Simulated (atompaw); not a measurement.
## How hard is this rhenium (Re) PAW (atompaw) potential?

```json
{"Element": "Re (Z = 75)", "Generator": "atompaw 4.2.0.5", "Type": "PAW", "Functional": "PBEsol", "Relativity": "scalar-relativistic", "Frozen core": "[Xe] 4f14", "Valence charge": "7", "Reference configuration": "5d5 6s1 6p1", "Partial waves": "6s (bound): rc 2.55 bohr; 6s channel at 0.65 Ry: rc 2.55 bohr; 6p (bound): rc 2.55 bohr; 6p channel at 2.2 Ry: rc 2.55 bohr; 5d (bound): rc 1.80 bohr; 5d channel at 2.4 Ry: rc 2.55 bohr", "Local potential": "vpsmatchnc scheme with l = 3 at 0 Ry, radius 2.25 bohr", "Core correction": "smooth core density matched at 2.40 bohr", "Augmentation charge": "sinc compensation charge, radius 2.35 bohr; PAW radius 2.55 bohr; waves and projectors: custom polynom vanderbiltortho"}
```

The pseudo-atom Hamiltonian at the reference potential is diagonalised in spherical Bessel functions j_l(qr) that vanish at 20 bohr, with q² up to the cutoff. All-electron valence levels (Ry): 6s -0.5227, 6p -0.1559, 5d -0.5096.

Question: How do the lowest levels (Ry) of each channel move with the cutoff, and are there ghosts?

Answer:

```csv
cutoff (Ry),s #1,s #2,s #3,p #1,p #2,d #1,f #1,f #2,Σ f·Δε (mRy)
8,-15.9050,-0.5221,-0.0255,-0.9719,-0.1429,0.0320,0.0918,0.2107,2721.6
15,-23.6142,-0.5225,-0.0256,-4.1876,-0.1558,-0.1922,0.0918,0.2106,1587.0
21,-23.8894,-0.5226,-0.0256,-4.3982,-0.1559,-0.4982,0.0918,0.2106,57.1
35,-23.9175,-0.5227,-0.0256,-4.5267,-0.1559,-0.5089,0.0918,0.2106,3.5
45,-23.9235,-0.5227,-0.0256,-4.5431,-0.1559,-0.5094,0.0918,0.2106,1.0
60,-23.9316,-0.5227,-0.0256,-4.5493,-0.1559,-0.5095,0.0918,0.2106,0.2
400,-23.9323,-0.5227,-0.0256,-4.5510,-0.1559,-0.5096,0.0918,0.2106,0.0
```

Result: ghost states, extra bound levels that the all-electron valence spectrum of the same l lacks: s at -325.6 eV, p at -61.9 eV (a true bound ghost makes a file unfit for plane-wave use); 10 mRy is reached at 30 Ry and 1 mRy at 50 Ry.

The atompaw run behind this took 24 s of wall time on one thread (processor not recorded).
